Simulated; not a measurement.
Values are calculated unless marked as measured or tabulated.
Fractional charge and spin in the 6p shell of seaborgium: the spin-up occupation runs from 2 to 3 and the spin-down occupation from 2 to 3; the fullest corner is Sg3+, [Hg] 5f14 6d(up 1.5, down 1.5) 6p(up 3, down 3). Level of theory: scalar-relativistic Kohn-Sham, PBEsol, spin-polarised, spherical densities, finite nucleus; Fermi nuclear charge, rms radius of each element as measured or else 0.836 A^(1/3) + 0.57 fm (a radial shooting solver on a logarithmic mesh with Libxc functionals). Energy (eV) above the fullest corner. The planes named below are the two flat planes that join the four corners, with an edge along up + down = one added electron.

\begin{tabular}{lrrrrr}
down \ up & 2 & 2.25 & 2.5 & 2.75 & 3 \\ \hline
2 & 165.177 & 141.230 & 118.218 & 96.132 & 74.963 \\
2.25 & 141.230 & 118.268 & 96.231 & 75.110 & 54.895 \\
2.5 & 118.218 & 96.231 & 75.158 & 54.991 & 35.719 \\
2.75 & 96.132 & 75.110 & 54.991 & 35.767 & 17.425 \\
3 & 74.963 & 54.895 & 35.719 & 17.425 & 0.000 \\
\end{tabular}

Corners above the fullest one (they belong to Sg4+ and the next ion): (up 3, down 2) 74.963 eV, (up 2, down 3) 74.963 eV, (up 2, down 2) 165.18 eV. With half an added electron in each spin the energy lies 0.195 eV from the planes, and with half an added electron in spin up alone -1.853 eV. The planes are only a guide here: the flat-plane condition holds for ground states with one frontier orbital, while this shell lies below other occupied shells, so the corners above the fullest one are inner-hole states and not the ground states of those ions.

Run times: 15 timed runs behind this took 0.46 to 0.47 s of wall time each (median 0.47 s), on one thread (processor not recorded).
